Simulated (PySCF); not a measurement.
Series SiXY, Y = chloro, computed as singlets and as triplets. Gas-phase values, no solvent. One relaxed conformer stands for each flexible species; it need not be the lowest. Strings in code marks are SMILES.

Computed with PySCF with PBE0-D3(BJ)/def2-TZVP. 

```csv
species,dipole moment (D)
"X = chloro, multiplicity 1 (`Cl[Si]Cl` (lower singlet))",0.87
"X = chloro, multiplicity 3 (`Cl[Si]Cl` (excited triplet))",(withheld)
"X = hydroxy, multiplicity 3 (`O[Si]Cl` (excited triplet; H–O–Si–Cl torsion 91°))",–
"X = amino, multiplicity 1 (`N[Si]Cl` (lower singlet))",–
"X = silyl, multiplicity 1 (`[SiH3][Si]Cl` (lower singlet))",0.83
"X = cyano, multiplicity 1 (`N#C[Si]Cl` (lower singlet))",2.74
"X = ethynyl, multiplicity 1 (`Cl[Si]C#C` (lower singlet))",1.86
"X = ethynyl, multiplicity 3 (`C#C[Si]Cl` (excited triplet))",1.21
"X = vinyl, multiplicity 1 (`C=C[Si]Cl` (lower singlet; C–C–Si–Cl torsion 179°))",–
"X = vinyl, multiplicity 3 (`C=C[Si]Cl` (excited triplet; C–C–Si–Cl torsion 0°))",–
"X = isocyano, multiplicity 1 (`[C-]#[N+][Si]Cl` (lower singlet))",2.16
"X = H, multiplicity 1 (`[SiH]Cl` (lower singlet))",(withheld)
```

**Question.** Some entries are withheld; supply them.

**Answer.** 
- X = chloro, multiplicity 3 (`Cl[Si]Cl` (excited triplet)), dipole moment (D): 0.71
- X = H, multiplicity 1 (`[SiH]Cl` (lower singlet)), dipole moment (D): 0.97
